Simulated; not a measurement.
All-electron atom: Ra II in [Rn] 7s1.

Method: Dirac Kohn-Sham, BLYP, spin-unpolarised, spherical densities, finite nucleus; Fermi nuclear charge, rms radius 5.7211 fm; computed with a radial shooting solver on a logarithmic mesh with Libxc functionals.

Energy parts (eV):
part                       energy
total                  -681365.89
kinetic                 815314.43
electron-nucleus      -1741292.41
Hartree                 256655.90
exchange-correlation    -12043.81

Orbitals (lengths in bohr, moments of r in powers of bohr; <r^-3> diverges for s and p1/2; r(90%) holds 90 % of the orbital's charge):
orbital  occ.  eigenvalue (eV)  <r^-3>      <r^2>  r(90%)
1s1/2       2        -103914.4       -  0.0002965  0.0269
2s1/2       2        -19083.79       -   0.004399  0.0953
2p1/2       2        -18389.79       -   0.003055  0.0829
2p3/2       4        -15314.05   30090   0.004226  0.0957
3s1/2       2        -4736.769       -    0.02844   0.232
3p1/2       2        -4418.459       -    0.02565   0.224
3p3/2       4        -3718.384    7320    0.03185   0.248
3d3/2       4        -3200.518    1296    0.02404   0.223
3d5/2       6        -3055.311    1022    0.02570   0.229
4s1/2       2        -1165.525       -     0.1336   0.493
4p1/2       2        -1023.562       -     0.1340   0.498
4p3/2       4        -845.3174    1879     0.1629   0.548
4d3/2       4        -615.3611   308.3     0.1647   0.561
4d5/2       6        -582.2490   237.0     0.1742   0.577
4f5/2       6        -281.2111   56.30     0.1749   0.602
4f7/2       8        -272.9793   52.97     0.1799   0.610
5s1/2       2        -246.4914       -     0.6001    1.04
5p1/2       2        -193.5928       -     0.6628    1.10
5p3/2       4        -154.4396   410.0     0.8107    1.21
5d3/2       4         -77.5095   52.70      1.093    1.44
5d5/2       6         -71.9564   39.88      1.164    1.48
6s1/2       2         -40.1550       -      3.144    2.39
6p1/2       2         -26.1376       -      4.115    2.77
6p3/2       4         -20.4541   57.27      5.290    3.15
7s1/2       1          -7.6875       -      20.69    6.18

The highest occupied level is 7s1/2 at -7.688 eV. For comparison, the ionisation energy in NIST's Atomic Spectra Database is 10.147 eV (measured). In exact Kohn-Sham theory the highest level is minus the ionisation energy, but local and semilocal functionals leave it too shallow, through self-interaction and a potential that decays too fast; potentials with the right tail come closer. Summed over all electrons, <r^2> = 79.39 bohr^2, which gives a Langevin (diamagnetic) susceptibility term of -62.9 x 10^-6 cm^3/mol. The density falls to 0.001 e/bohr^3 at r = 4.79 bohr.

Beside tabulated values, note that spin-unpolarised runs miss the spin-polarisation part of the exchange energy of open shells.

Run time: the run behind this took 0.17 s (wall time) on one thread (processor not recorded).
